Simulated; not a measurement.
## Reading a saddle point

A first-order saddle point of C2H9AlOS, closed shell, PBE0-D4/def2-TZVP, with one imaginary mode of 970i cm⁻¹:

```
14
angstrom
Al -0.4543 -0.0284 -0.0728
C 1.1352 1.0680 0.6751
C -0.1451 -0.6968 -1.8741
O -1.8763 0.7444 0.4785
H 0.7814 -0.3427 1.2717
S 0.1310 -1.7544 1.5406
H 1.2856 1.3840 1.7106
H 2.1041 0.8508 0.2228
H 0.7265 1.9584 0.1706
H 0.8005 -1.2424 -1.9452
H -0.1082 0.1195 -2.6023
H -0.9393 -1.3801 -2.1893
H -2.7500 0.5234 0.1638
H -0.6910 -1.2036 2.4500
```

Program: an electronic-structure code. Basis: def2-TZVPP and def2-QZVPP. Cores are frozen in the correlated methods. Extrapolation: Hartree–Fock as exp(−7.88 √X), correlation as X^−2.97.

Problem. Which contacts change along the imaginary mode, and what lies on either side? (A judgement: the text doesn't fix the answer.)

Solution. Computed: The step is C₂H₇AlO ([CH3][Al]([CH3])[OH]) + H₂S → CH₅AlOS ([CH3][Al]([OH])[SH]) + CH₄, with the molecules in contact on both sides. Shortening one way: Al1–S6, C2–H5; lengthening the same way: Al1–C2, H5–S6.
```
  pair  one side (Å)  saddle (Å)  other side (Å)
Al1–S6          2.63        2.43            2.19
 C2–H5          3.32        1.57            1.09
Al1–C2          1.96        2.07            3.24
 H5–S6          1.34        1.58            3.28
```

Problem. Which side is lower, and how far does the saddle lie above each? (An estimate is asked for; the value comes from the calculation.)

Solution. The calculation gives: The side with Al1–S6, C2–H5 short is lower by 22.03 kcal/mol; the saddle lies 40.36 kcal/mol above it and 18.33 kcal/mol above the other (CCSD(T) at an estimated basis limit (MP2 extrapolated from triple and quadruple zeta, plus CCSD(T) − MP2 in triple zeta); electronic energies).

T1 diagnostic: at most 0.011.

Exchanges of this kind with a chalcogen hydride build sulfide and selenide films.

Labels in which every atom is bracketed show which atoms are joined, not bond orders.

For scale, one of the runs: CCSD(T)/def2-TZVPP, 303 basis functions, launched by `dft run in.yaml --threads 8 --pin off --events-out ev --progress --plain --max-ram 19148MiB`. The run took 2.6 min on 8 CPU threads of an Arm Neoverse V2 (shared host), with 10 GiB of host memory at its peak.
